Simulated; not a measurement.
Removal energies from the berkelium ion Bk+, [Rn] 5f(5/2: 6, 7/2: 3) 7s1, by Delta-SCF beside the eigenvalue of the level emptied. Method: Dirac Kohn-Sham, relativistic LDA (MacDonald-Vosko exchange, VWN5 correlation), spin-unpolarised, spherical densities, finite nucleus; Fermi nuclear charge, rms radius of each element as measured or else 0.836 A^(1/3) + 0.57 fm; computed with a radial shooting solver on a logarithmic mesh with Libxc functionals. Sub-shells are occupied by j as written (lower j first in brackets).

| removed from | final configuration | Delta-SCF (eV) | -eigenvalue (eV) |
|---|---|---|---|
| 7s1/2 | [Rn] 5f(5/2: 6, 7/2: 3) | 12.360 | 9.487 |
| 5f7/2 | [Rn] 5f(5/2: 6, 7/2: 2) 7s1 | 15.805 | 9.480 |
| 5f5/2 | [Rn] 5f(5/2: 5, 7/2: 3) 7s1 | 17.371 | 10.936 |
| 6p3/2 | [Hg] 5f(5/2: 6, 7/2: 3) 6p(1/2: 2, 3/2: 3) 7s1 | 32.929 | 27.580 |

Time and hardware: 5 timed runs behind this took 0.22 to 0.25 s of wall time each (median 0.23 s), on one thread (processor not recorded).
